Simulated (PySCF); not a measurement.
# Shieldings and the share of exact exchange

Molecule: `FCC#C[SiH2]F`, C3H4F2Si.

Geometry (Å), atoms numbered from 1 in this order:
```xyz
10

F     1.833   -2.251    0.908
C     1.793   -1.350   -0.119
C     0.626   -0.480   -0.032
C    -0.343    0.255    0.027
Si   -1.795    1.356    0.122
F    -1.818    2.285   -1.209
H     2.711   -0.737   -0.096
H     1.774   -1.897   -1.078
H    -3.045    0.554    0.149
H    -1.685    2.246    1.306
```

GIAO shieldings (ppm, equivalent atoms averaged) in PySCF 2.14.0 with density-fitted response routines on the PBE0-D3(BJ)/def2-SVP geometry, basis pcSseg-2, gas phase, non-relativistic:

```csv
functional,exact exchange (%),σ(F6),σ(F1),σ(C3),σ(C4)
BLYP,0,372.2,407.3,63.0,82.9
BP86,0,375.2,412.5,66.1,86.2
PBE,0,374.9,411.5,65.6,85.7
B3LYP,20,379.6,417.3,66.4,85.9
PBE0,25,383.6,422.7,69.8,89.5
mPW1PW91,25,383.5,422.4,69.5,89.2
HF,100,399.6,443.3,80.0,98.1
```

(1) Fit each shielding as a line in the percentage of exact exchange.

(2) What does the line predict for BHandHLYP (50 %), and what does the run give?

## Answers

(1) σ(F6) = 375.0 + 0.26 x (rms 1.6 ppm); σ(F1) = 411.6 + 0.33 x (rms 2.3 ppm); σ(C3) = 64.9 + 0.15 x (rms 1.2 ppm); σ(C4) = 85.0 + 0.13 x (rms 1.3 ppm). The functionals also differ in their semilocal parts, which the line can't hold; Hartree–Fock has no correlation at all.

(2) σ(F6): 388.0 predicted, 388.0 computed; σ(F1): 428.1 predicted, 428.6 computed; σ(C3): 72.4 predicted, 71.3 computed; σ(C4): 91.5 predicted, 90.1 computed ppm.

Time and hardware: 8 timed runs behind this (inputs of 10 atoms) took 12 to 25 s of wall time each (median 18 s), on one thread of AMD EPYC 9R45. Of these: HF/pcSseg-2 NMR shielding, 12 s; BHandHLYP/pcSseg-2 NMR shielding, 18 s; mPW1PW91/pcSseg-2 NMR shielding, 18 s; B3LYP/pcSseg-2 NMR shielding, 18 s; PBE/pcSseg-2 NMR shielding, 25 s; BLYP/pcSseg-2 NMR shielding, 25 s. Each time covers all that its run computed. The hosts were shared with other jobs.
